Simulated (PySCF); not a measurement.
IIn, charge -1, doublet, at a GFN2-xTB geometry (such geometries of metal compounds can be far from the true shape) (a state made from the parent by changing its charge; the spin is typed, not shown lowest) (core potentials on I, In) (in this run its highest filled SCF level lies above zero, so its values depend strongly on the basis, on diffuse functions most of all). Base run: PySCF with DF-B3LYP/def2-TZVPD.

Input for PySCF:
```python
from pyscf import gto, scf, dft
import numpy

mol = gto.Mole()
mol.atom = '''
    In   -0.000000   -0.000000   -1.554794
    I     0.000000    0.000000    1.437451
'''
mol.basis = 'def2-tzvpd'
mol.ecp = {'I': 'def2-tzvpd', 'In': 'def2-tzvpd'}
mol.charge = -1
mol.spin = 1
mol.verbose = 4
mol.build()
print('smallest overlap eigenvalue', numpy.linalg.eigvalsh(mol.intor('int1e_ovlp'))[0])

mf = dft.UKS(mol)
mf.xc = 'b3lyp'
mf = mf.density_fit(auxbasis='def2-universal-jkfit')
mf.kernel()
mf.analyze()
```

Variants of this job, named by their change (each remove_linear_dep_ call also sets lindep, its trigger, equal to the threshold):

```csv
change,ΔE vs base (mEh),basis functions,orbitals kept,SCF cycles,outcome
base,0.000,115,115,14,converged
remove_linear_dep_ threshold = 1e-8,0.000,115,115,14,converged
cart = on,-1.560,135,135,14,converged
remove_linear_dep_ threshold = 1e-6,0.000,115,115,14,converged
remove_linear_dep_ threshold = 1e-2,-,115,-,50,not converged (last energy -486.18 Eh; base -488.12 Eh)
remove_linear_dep_ threshold = 1e-3,0.000,115,115,14,converged
remove_linear_dep_ threshold = 1e-4,0.000,115,115,14,converged
remove_linear_dep_ threshold = 1e-5,0.000,115,115,14,converged
```

Open shells are given as the SCF converged; they aren't shown to be the lowest states, and a large step between rows can be another state.
